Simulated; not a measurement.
Bonds to the group Y in Y-Ge(OH)3. Isolated molecules, 0 K electronic values unless said otherwise. Each species was relaxed from one start; no search for lower structures was made at this level. Strings in code marks are SMILES.

Method: PBE-D3(BJ)/def2-TZVP // B3LYP-D3(BJ)/def2-SVP. All candidates: neutral, multiplicity 1.

```json
{
  "HOMO": "-6.90 eV",
  "LUMO": "-1.74 eV",
  "vertical ionisation energy (Delta-SCF)": "9.72 eV"
}
```

Which member has these values?
A. `C[C](C)(C)[Ge]([OH])([OH])[OH]`
B. `C=C[CH2][Ge]([OH])([OH])[OH]`
C. `CCC[CH2][Ge]([OH])([OH])[OH]`
D. `C=[CH][Ge]([OH])([OH])[OH]`

D, `C=[CH][Ge]([OH])([OH])[OH]`. The others give `CCC[CH2][Ge]([OH])([OH])[OH]`: -6.67 eV, -0.69 eV, 9.26 eV; `C=C[CH2][Ge]([OH])([OH])[OH]`: -6.17 eV, -1.11 eV, 8.93 eV; `C[C](C)(C)[Ge]([OH])([OH])[OH]`: -6.42 eV, -0.77 eV, 9.03 eV
